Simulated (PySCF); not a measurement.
Start geometry of Nb(CH2)(CH2SiH3)3, `[CH2]=[Nb]([CH2][SiH3])([CH2][SiH3])[CH2][SiH3]` from GFN2-xTB (Å):
```
atom  x, y, z in Å
Nb1    0.2285   -0.4070    0.4107
C2     0.1095   -0.2366    2.3835
H3    -0.8199   -0.4479    2.9729
H4     1.0720    0.0242    3.0334
C5     2.2874   -0.4873   -0.2586
Si6    3.3141    1.0287    0.3373
H7     2.7864   -1.4005    0.1465
H8     2.3598   -0.5016   -1.3424
H9     2.7167    2.2806   -0.1116
H10    3.3860    1.0378    1.8455
H11    4.6756    0.9384   -0.1484
C12   -0.7523    1.6696   -0.0596
Si13  -2.6884    1.7489    0.3499
H14   -0.3032    2.5060    0.4370
H15   -0.6736    1.7772   -1.1688
H16   -3.3468    0.7100   -0.3308
H17   -2.7599    1.5732    1.8245
H18   -3.2407    3.0220    0.0196
C19   -1.1738   -2.0124   -0.2587
Si20  -1.1527   -1.9861   -2.1381
H21   -0.8869   -2.9615    0.0969
H22   -2.1852   -1.9079    0.0329
H23   -1.4246   -0.6449   -2.7613
H24    0.2846   -2.3178   -2.6014
H25   -1.9227   -3.0415   -2.7402
```

Task: What comes out of this run: PBE0-D3(BJ)/def2-SVP geometry optimisation, gas phase, def2 core potentials past Kr in PySCF 2.14.0?

Result: 
```
atom  x, y, z in Å
Nb1    0.0623   -0.4549    0.5400
C2    -0.1572   -0.2770    2.4125
H3    -0.7167   -0.5948    3.2992
H4     0.6382    0.4771    2.6065
C5     2.1649   -0.6005    0.1641
Si6    3.1485    0.9920    0.2674
H7     2.5676   -1.3059    0.9158
H8     2.2942   -1.0439   -0.8425
H9     2.8152    1.8911   -0.8799
H10    2.8327    1.7204    1.5378
H11    4.6272    0.7474    0.2467
C12   -0.3665    1.5112   -0.1665
Si13  -2.1610    1.5710    0.3929
H14    0.1784    2.3585    0.2791
H15   -0.2598    1.5401   -1.2668
H16   -2.6116    0.1472    0.6197
H17   -2.3077    2.3143    1.6755
H18   -3.0871    2.1281   -0.6421
C19   -0.9877   -2.0241   -0.4747
Si20  -1.5475   -1.5896   -2.2099
H21   -0.2909   -2.8856   -0.5183
H22   -1.8599   -2.3228    0.1378
H23   -2.5302   -0.4608   -2.1748
H24   -0.3700   -1.1373   -3.0198
H25   -2.1854   -2.7373   -2.9292
```

The energy falls by 128.8 kJ/mol over 23 energy and gradient evaluations, the largest force component goes from 0.0656 to 4.3e-04 Eh/bohr, and the atoms move by 0.749 Å rms after alignment. The bond that changes most is Nb1–C12 (ends: niobium bonded to 4 C; carbon bonded to Nb, Si and 2 H), which shortens by 0.211 Å. Bonds longer at the end by more than 0.005 Å: 9 of 24; shorter: 14. Among the angles that change most is Nb1–C2–H3, from 123.8° to 146.3°. Among the dihedrals that turn most is C12–Nb1–C19–H22, from -48° to -99°. Rotational constants go from 806.3, 550.4, 411.5 to 933.6, 575.9, 477.1 MHz. The orientation of the end geometry is arbitrary; only internal coordinates are fixed.

The run used 226 basis functions and 198 SCF cycles in all.

Stationary, but not proved a minimum.

Time and hardware: a run of the PBE0-D3(BJ)/def2-SVP geometry optimisation behind this (25 atoms in its input) took 25 min on one thread of Arm Neoverse N1, with a peak memory of 1.2 GiB. The host was shared with other jobs.
